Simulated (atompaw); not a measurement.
Pseudopotential generation for Bk (Z = 97): PAW (atompaw), PBE, scalar-relativistic.

```json
{"Element": "berkelium", "Generator": "atompaw 4.2.0.5", "Type": "PAW", "Functional": "PBE", "Relativity": "scalar-relativistic", "Frozen core": "[Xe] 4f14 5d10", "Valence charge": "19", "Reference configuration": "5f9 6s2 6p6 6d0 7s0 7p0 (charge +2)", "Partial waves": "6s (bound): rc 1.85 bohr; 7s (bound, empty): rc 3.00 bohr; 6p (bound): rc 2.05 bohr; 7p (bound, empty): rc 3.00 bohr; 6d (bound, empty): rc 3.00 bohr; 6d channel at 2.75 Ry: rc 3.00 bohr; 5f (bound): rc 1.60 bohr; 5f channel at 1.05 Ry: rc 1.60 bohr", "Local potential": "troulliermartins scheme with l = 4 at 1 Ry, radius 2.85 bohr", "Core correction": "smooth core density matched at 2.00 bohr", "Augmentation charge": "gaussian compensation charge, radius 2.40 bohr; PAW radius 3.00 bohr; waves and projectors: custom polynom gramschmidtortho"}
```

All-electron outer shells of the reference configuration (PBE, scalar-relativistic, ld1.x):

```tsv
shell	level (eV)	outermost node (bohr)	outermost maximum (bohr)
5p	-266.33	0.37	0.64
5d	-135.39	0.39	0.71
6s	-68.61	0.70	1.21
6p	-37.82	0.80	1.47
5f	-17.61	0.39	0.89
7s	-15.19	1.58	3.00
6d	-13.14	0.96	2.17
7p	-9.88	2.01	3.96
```

Calculated quality:

| Quantity | Value |
| --- | --- |
| Cutoffs needed | 80 Ry and 120 Ry (the cutoffs (Ry, on a coarse ladder) from which the occupation-weighted sum of valence levels, in a spherical-Bessel basis at the reference potential, stays within 10 and 1 mRy of its value at 400 Ry) |
| Ghost test | no extra level below or beside the all-electron valence levels (s, p, d, f tested) (spherical-Bessel basis up to 400 Ry, 20 bohr box) |
| Lowest eigenvalue of the overlap operator | 0.41 (s channel) |
| Overlap eigenvalues printed by atompaw (projector basis) | 0.278, 0.563, 0.909, 1.07, 17.3, 25.5, 109, 309 |
| Share of each valence orbital outside the PAW sphere | 6s 0 %, 7s 60 %, 6p 2 %, 7p 86 %, 6d 33 %, 5f 2 % |

Generation and tests took about 11 s on one core of a shared server CPU.
